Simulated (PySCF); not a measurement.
## Dipole moment and polarisability of Cu(py)(N(SiH3)2)

Species: Cu(py)(N(SiH3)2), C5H11CuN2Si2 (singlet state).
Cartesian coordinates in Å at the PBE0-D3(BJ)/def2-SVP level; atoms count from 1:
```xyz
21
C5H11CuN2Si2 angstrom
Cu    -0.054    0.008   -0.670
N     -0.023   -0.008    1.238
C      1.139   -0.113    1.901
C      1.207   -0.120    3.288
C      0.028   -0.013    4.020
C     -1.178    0.096    3.332
C     -1.160    0.093    1.943
H      2.042   -0.194    1.291
H      2.177   -0.207    3.782
H      0.047   -0.014    5.112
H     -2.129    0.181    3.860
H     -2.084    0.175    1.366
N     -0.084    0.013   -2.511
Si    -0.026    1.540   -3.294
Si    -0.027   -1.511   -3.300
H      1.249    1.794   -4.055
H     -0.140    2.652   -2.289
H     -1.138    1.748   -4.288
H     -1.137   -1.712   -4.298
H     -0.145   -2.627   -2.299
H      1.250   -1.765   -4.058
```

Level: CAM-B3LYP/def2-SVPD (PySCF), static field, nuclei fixed, core orbitals frozen in the response. The polarisability tensor in these axes (au):

```
x   137.38  -2.89   0.19
y    -2.89 122.41  -0.17
z     0.19  -0.17 186.69
```

Task: Give the principal values, the mean and the anisotropy Δα = √{½[(α1 − α2)² + (α2 − α3)² + (α1 − α3)²]}.

Result: Principal values 121.87, 137.91 and 186.70 au; mean 148.83 au = 22.05 Å³ = 24.54 × 10⁻⁴⁰ C²·m²/J; Δα = 58.48 au (39 % of the mean).

Task: What is the dipole moment, and where does it point?

Result: (0.09, -0.04, 10.76) D, 10.76 D in size, pointing from the negative to the positive side. Measured along this direction, the outermost atoms are H18 and H19 at the negative end and H10 at the positive end.

Task: Form Σ f/ω² (atomic units) for the 15 lowest TDDFT singlets, given as eV and f, and set it beside the mean polarisability, which is this sum over all singlets: 3.69, 0.0008; 3.75, 0.0021; 4.52, 0.0002; 4.63, 0.0000; 4.70, 0.0073; 4.74, 0.1039; 4.87, 0.0001; 4.88, 0.0009; 5.31, 0.0067; 5.38, 0.0040; 5.55, 0.0103; 5.59, 0.0833; 5.60, 0.0086; 5.69, 0.0009; 5.76, 0.0008.

Result: They add up to 6.60 au, 4.4 % of the 148.83 au; the largest single term is 3.42 au, from the state at 4.74 eV. Terms in order: 0.04, 0.11, 0.01, 0.00, 0.24, 3.42, 0.00, 0.03, 0.18, 0.10, 0.25, 1.97, 0.20, 0.02, 0.02 au. Higher excitations give the rest. The strengths listed sum to 0.230.

Task: Estimate the molar refractivity from the static electronic polarisability.

Result: Lorentz–Lorenz: R = (4π/3)N_A α = 2.5225 cm³/(mol·Å³) × 22.05 Å³ = 55.6 cm³/mol, in the limit of long wavelengths.

Task: Directions of the eigenvectors, and the extent of the frame along each?

Result: Largest value along (0.00, 0.00, 1.00), where the nuclei span 9.41 Å; middle along (0.98, -0.18, 0.00), 4.30 Å; least along (0.18, 0.98, 0.00), 5.19 Å. The strongest response lies along the longest span, while the other two are in reverse order.

Task: Rayleigh depolarisation ratio (linearly polarised light, static tensor)?

Result: ρ = 3Δα²/(45ᾱ² + 4Δα²) = 10259.5/(996729 + 13679.3) = 0.0102.

Task: What are the principal values of the traceless quadrupole moment, Θ = ½Σq(3rr − r²1), about the centre of nuclear charge?

Result: -14.82, 6.40, 8.42 D·Å. The values depend on the origin, since the dipole doesn't vanish. The electronic extent ⟨r²⟩ about the same centre is 3467 bohr², a root-mean-square distance of 2.94 Å for the 112 electrons.

Geometry: PBE0-D3(BJ)/def2-SVP; no solvent, vibrations or thermal averaging.

Time and hardware: the TDDFT CAM-B3LYP/def2-SVPD run behind this (21 atoms in its input) took 94 s of wall time on 2 threads of Intel Xeon 6975P-C, with a peak memory of 2.5 GiB. The host was shared with other jobs.
